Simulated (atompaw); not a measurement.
Zn (Z = 30) PAW (atompaw): all-electron and pseudo phase curves

atompaw 4.2.0.5 input, output lines left out:

```
Zn 30
LDA-PW scalarrelativistic loggrid 1500 logderivrange -15 5 501
4 4 3 0 0 0
4 0 0
4 1 0
3 2 9
0 0 0
c
c
v
v
c
v
v
v
2
1.55 1.30 1.45 1.45
n
n
y
-3.4
n
custom rrkj vanderbiltortho sinc
3 0 troulliermartins
0.95
1.55
0.75
1.55
1.55
1.55
```

The phase is arctan(r·u′/u) with u = r·R(r), unwrapped; energies in Ry, scanned from -15 to 5 Ry. A pole is an energy at which the radial function vanishes at the test radius. The pseudo phase is shifted by a multiple of π to meet the all-electron one at the reference energy, and phase errors are pseudo minus all-electron; the curves can meet again beyond the range given. Levels narrower than the energy grid can be missing from the lists of poles.

For each channel, where are the poles, and over which energies does the pseudopotential scatter like the atom?

```
channel  radius (bohr)  reference energy (Ry)  poles, all-electron  poles, pseudo  unbroken range about the reference energy with phases within 0.05 rad  phase error 1 Ry above the reference energy (rad)
      s           1.56                  -2.62               -12.36         -12.36                                                        the whole range                                             +0.002
      p           1.56                  -1.96                -8.91    -8.92, 4.05                                                             below -0.3                                             -0.011
      d           1.56                  -3.75                -3.15          -3.15                                                              below 1.6                                             +0.000
```

Phases in the p channel:

```
E (Ry)  all-electron  pseudo
-15.00         1.370   1.366
-14.04         1.358   1.354
-13.08         1.343   1.338
-12.12         1.322   1.317
-11.16         1.286   1.280
-10.20         1.187   1.179
 -9.24        -1.183  -1.183
 -8.28        -1.719  -1.722
 -7.32        -1.791  -1.796
 -6.36        -1.838  -1.843
 -5.40        -1.885  -1.890
 -4.44        -1.942  -1.946
 -3.48        -2.022  -2.025
 -2.52        -2.149  -2.150
 -1.56        -2.378  -2.379
 -0.60        -2.839  -2.867
  0.36        -3.553  -3.659
  1.32        -4.069  -4.199
  2.28        -4.326  -4.461
  3.24        -4.464  -4.613
  4.20        -4.549  -4.730
```

Time and hardware: the atompaw run behind this took 2.4 s of wall time on one thread (processor not recorded).
